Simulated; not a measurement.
Species: Li. Configuration: 1s1 2s2 (not the ground configuration). All-electron calculation, scalar-relativistic Kohn-Sham, exchange-only B88, spin-unpolarised, spherical densities, finite nucleus; Fermi nuclear charge, rms radius 2.444 fm; without spin polarisation the odd electron is poorly described. Program: a radial shooting solver on a logarithmic mesh with Libxc functionals.

Normalised radial functions P(r) = r R(r), r in bohr:

r            1s       2s
0.03466  0.3190   0.0733
0.03846  0.3499   0.0804
0.04268  0.3833   0.0881
0.04736  0.4193   0.0963
0.05255  0.4579   0.1051
0.05831  0.4993   0.1145
0.0647   0.5433   0.1245
0.07179  0.5900   0.1351
0.07966  0.6392   0.1462
0.08839  0.6907   0.1578
0.09807  0.7442   0.1697
0.1088   0.7992   0.1818
0.1207   0.8553   0.1940
0.134    0.9118   0.2061
0.1487   0.9678   0.2177
0.165    1.0223   0.2286
0.183    1.0741   0.2385
0.2031   1.1221   0.2468
0.2254   1.1646   0.2530
0.2501   1.2001   0.2567
0.2775   1.2269   0.2571
0.3079   1.2436   0.2536
0.3416   1.2484   0.2456
0.3791   1.2400   0.2322
0.4206   1.2173   0.2130
0.4705   1.1763   0.1849
0.522    1.1227   0.1516
0.5792   1.0548   0.1111
0.6427   0.9739   0.0634
0.7132   0.8822   0.0088
0.7913   0.7825  -0.0520
0.8781   0.6781  -0.1180
0.9743   0.5728  -0.1876
1.081    0.4704  -0.2591
1.2      0.3745  -0.3304
1.331    0.2887  -0.3996
1.477    0.2153  -0.4647
1.639    0.1544  -0.5215
1.818    0.1060  -0.5662
2.018    0.0693  -0.5958
2.239    0.0429  -0.6084
2.484    0.0250  -0.6035
2.756    0.0136  -0.5814
3.059    0.0069  -0.5440
3.394    0.0032  -0.4940
3.766    0.0014  -0.4348
4.179    0.0005  -0.3706
4.636    0.0002  -0.3054
5.145    0.0001  -0.2427
5.709    0.0000  -0.1857
6.334    0.0000  -0.1363
7.028    0.0000  -0.0958
7.799    0.0000  -0.0641
8.653    0.0000  -0.0407
9.602    0.0000  -0.0244
10.65    0.0000  -0.0137
11.82    0.0000  -0.0072

1s: eigenvalue -75.212 eV, 0 radial nodes, <r> = 0.520 bohr, 90 % of the charge inside 0.931 bohr. 2s: eigenvalue -4.452 eV, 1 radial node at r = 0.724 bohr, <r> = 2.91 bohr, 90 % of the charge inside 4.61 bohr.

Empty levels of this run are not shown, since the potential may be unsettled where no density lies.

The run behind this took 0.19 s of wall time on one thread (processor not recorded).
